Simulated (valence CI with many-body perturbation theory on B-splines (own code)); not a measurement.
Ac IX: electric-dipole lines

Level of theory: configuration interaction combined with many-body perturbation theory (CI+MBPT): three valence electrons over a frozen Dirac-Fock core [Xe] 4f14 5d10, a basis of 8 s, 8 p, 9 d, 9 f, 6 g, 3 h, 2 i functions for each j, with the one-electron correlation potential Σ1, the two-electron term Σ2, the three-electron term Σ3, Breit, model QED; selected CI, second order for the rest, scaled by the run's own slope (own B-spline code, finite nucleus).

No measured spectrum was set against this ion. As an estimate, levels hold to about 250 cm⁻¹ or 0.2 % of their energy and the worst to 1 %, as in measured heavy ions of charge 2 to 7; those with d or f electrons hold less well. Core correlation moves these levels by up to 16000 cm⁻¹, and in measured spectra 5 to 20 % of such shifts remained as error; rates that hang on mixing are uncertain with them. The list stops below the first excitations out of the core.

Lines 151 to 200 of 202 in falling wavelength, among levels below 428590 cm⁻¹, chosen from the strongest by gf and those to the six lowest levels. Wavelengths and rates use the calculated energies, so an error of 600 cm⁻¹ moves a line at 48.00 nm by 0.29 % and its rate by three times that or more. Electric multipoles are in the length gauge, E1 and E2 with the static RPA response of the core. Weak lines are less certain than strong ones. Lines between different terms over intervals too small for the method are left out, as are lines whose strength nearly cancels. The highest levels of a list are the least certain.

Levels are named by their leading jj configuration (3d3/2^4 stands for four electrons in 3d with j = 3/2), which in mixed levels can hold well under half, so a name can repeat and another be missing. Letters in brackets count levels of one name in rising energy.

```
λ vac (nm)                       Upper                       Lower   A (s⁻¹)  S (a.u.)
     48.00  (6s 6p1/2 6d3/2) J=3/2 [a]  (6s 6p1/2 6p3/2) J=3/2 [a]  2.72e+08  5.93e-02
     47.60  (5f7/2 6s 6p3/2) J=5/2 [a]          (5f5/2 6s^2) J=5/2  3.13e+09  1.00e+00
     47.30      (5f5/2 6s 6p3/2) J=9/2          (5f7/2 6s^2) J=7/2  1.91e+08  9.99e-02
     46.94      (6s 6p1/2 6d5/2) J=5/2      (6s 6p1/2 6p3/2) J=5/2  1.13e+08  3.45e-02
     46.43      (6s 6p1/2 6d3/2) J=5/2  (6s 6p1/2 6p3/2) J=3/2 [a]  2.73e+08  8.09e-02
     46.19  (6s 6p1/2 6d3/2) J=3/2 [b]      (6s 6p1/2 6p3/2) J=5/2  4.73e+08  9.20e-02
     44.95  (5f5/2 6s 6p3/2) J=5/2 [b]          (5f7/2 6s^2) J=7/2  1.44e+08  3.88e-02
     44.84  (5f5/2 6s 6p3/2) J=7/2 [b]          (5f7/2 6s^2) J=7/2  3.32e+09  1.18e+00
     44.80      (5f7/2 6s 6p3/2) J=3/2          (5f5/2 6s^2) J=5/2  1.65e+09  2.92e-01
     44.49          (6s^2 6d5/2) J=5/2          (6s^2 6p3/2) J=3/2  2.41e+10  6.28e+00
     44.29      (6s 6p1/2 6d5/2) J=5/2  (6s 6p1/2 6p3/2) J=3/2 [a]  1.33e+10  3.43e+00
     44.22  (5f7/2 6s 6p3/2) J=7/2 [b]          (5f7/2 6s^2) J=7/2  1.36e+10  4.65e+00
     44.12  (5f7/2 6s 6p3/2) J=9/2 [b]          (5f7/2 6s^2) J=7/2  1.55e+10  6.55e+00
     44.11  (6s 6p1/2 6p3/2) J=3/2 [b]          (6s^2 6p1/2) J=1/2  8.69e+09  1.47e+00
     44.08  (5f5/2 6s 6p3/2) J=5/2 [b]          (5f5/2 6s^2) J=5/2  1.42e+10  3.60e+00
     43.97  (5f5/2 6s 6p3/2) J=7/2 [b]          (5f5/2 6s^2) J=5/2  1.31e+10  4.39e+00
     43.61  (6s 6p1/2 6d3/2) J=3/2 [b]  (6s 6p1/2 6p3/2) J=3/2 [a]  4.51e+08  7.39e-02
     43.37  (5f7/2 6s 6p3/2) J=7/2 [b]          (5f5/2 6s^2) J=5/2  2.05e+09  6.60e-01
     43.25      (6s 6p1/2 6d3/2) J=1/2  (6s 6p1/2 6p3/2) J=3/2 [a]  9.69e+08  7.74e-02
     43.20       (6p1/2^2 6p3/2) J=3/2          (6s 6p1/2^2) J=1/2  5.50e+09  8.76e-01
     43.00      (5f5/2 6s 6p1/2) J=5/2          (6s^2 6p3/2) J=3/2  1.45e+09  3.42e-01
     42.87      (6s 6p1/2 6p3/2) J=1/2          (6s^2 6p1/2) J=1/2  2.35e+10  1.82e+00
     42.53  (5f7/2 6s 6p3/2) J=5/2 [b]          (5f7/2 6s^2) J=7/2  2.23e+10  5.08e+00
     42.49  (5f5/2 6s 6p3/2) J=3/2 [b]          (5f5/2 6s^2) J=5/2  2.16e+10  3.27e+00
     42.41          (6s 6p3/2^2) J=1/2          (6s^2 6p3/2) J=3/2  1.30e+10  9.82e-01
     42.32          (6s 6p3/2^2) J=3/2          (6s^2 6p3/2) J=3/2  2.80e+10  4.19e+00
     41.74  (5f7/2 6s 6p3/2) J=5/2 [b]          (5f5/2 6s^2) J=5/2  6.97e+08  1.50e-01
     40.36  (5f7/2 6s 6p1/2) J=5/2 [a]          (6s^2 6p3/2) J=3/2  2.90e+09  5.65e-01
     40.08      (5f5/2 6s 6p1/2) J=3/2          (6s^2 6p3/2) J=3/2  6.19e+09  7.87e-01
     38.71  (5f7/2 6s 6p1/2) J=5/2 [b]          (6s^2 6p3/2) J=3/2  8.25e+08  1.42e-01
     37.70  (6s 6p1/2 6d3/2) J=3/2 [a]          (6s 6p1/2^2) J=1/2  2.41e+09  2.55e-01
     35.57          (6s^2 7p1/2) J=1/2          (6s 6p1/2^2) J=1/2  5.68e+09  2.52e-01
     35.24          (6s^2 6d3/2) J=3/2          (6s^2 6p1/2) J=1/2  3.75e+10  3.24e+00
     34.94  (6s 6p1/2 6d3/2) J=3/2 [b]          (6s 6p1/2^2) J=1/2  3.22e+10  2.71e+00
     34.90             (6s^2 7s) J=1/2          (6s^2 6p3/2) J=3/2  3.33e+10  1.40e+00
     34.70      (6s 6p1/2 6d3/2) J=1/2          (6s 6p1/2^2) J=1/2  3.91e+10  1.61e+00
     32.22  (5f5/2 6s 6p3/2) J=5/2 [a]          (6s^2 6p3/2) J=3/2  8.93e+07  8.85e-03
     32.11          (6s 6p3/2^2) J=1/2          (6s^2 6p1/2) J=1/2  6.83e+08  2.23e-02
     32.06          (6s 6p3/2^2) J=3/2          (6s^2 6p1/2) J=1/2  4.56e+06  2.97e-04
     31.87  (5f5/2 6s 6p3/2) J=3/2 [a]          (6s^2 6p3/2) J=3/2  2.27e+07  1.45e-03
     31.67      (5f5/2 6s 6p3/2) J=1/2          (6s^2 6p3/2) J=3/2  3.26e+05  1.02e-05
     31.17  (5f7/2 6s 6p3/2) J=5/2 [a]          (6s^2 6p3/2) J=3/2  1.30e+08  1.16e-02
     30.76      (5f5/2 6s 6p1/2) J=3/2          (6s^2 6p1/2) J=1/2  2.86e+09  1.65e-01
     29.94      (5f7/2 6s 6p3/2) J=3/2          (6s^2 6p3/2) J=3/2  5.12e+08  2.71e-02
     29.62  (5f5/2 6s 6p3/2) J=5/2 [b]          (6s^2 6p3/2) J=3/2  1.89e+08  1.46e-02
     28.89  (5f5/2 6s 6p3/2) J=3/2 [b]          (6s^2 6p3/2) J=3/2  4.98e+07  2.37e-03
     28.54  (5f7/2 6s 6p3/2) J=5/2 [b]          (6s^2 6p3/2) J=3/2  9.79e+08  6.74e-02
     27.61             (6s^2 7s) J=1/2          (6s^2 6p1/2) J=1/2  1.31e+10  2.73e-01
     25.68  (5f5/2 6s 6p3/2) J=3/2 [a]          (6s^2 6p1/2) J=1/2  7.52e+07  2.51e-03
     25.55      (5f5/2 6s 6p3/2) J=1/2          (6s^2 6p1/2) J=1/2  7.60e+05  1.25e-05
```

Run time: the run behind this took 2.7 min of wall time on one thread of Intel Xeon at 2.3 GHz. The host was shared with other jobs, which can slow a run.
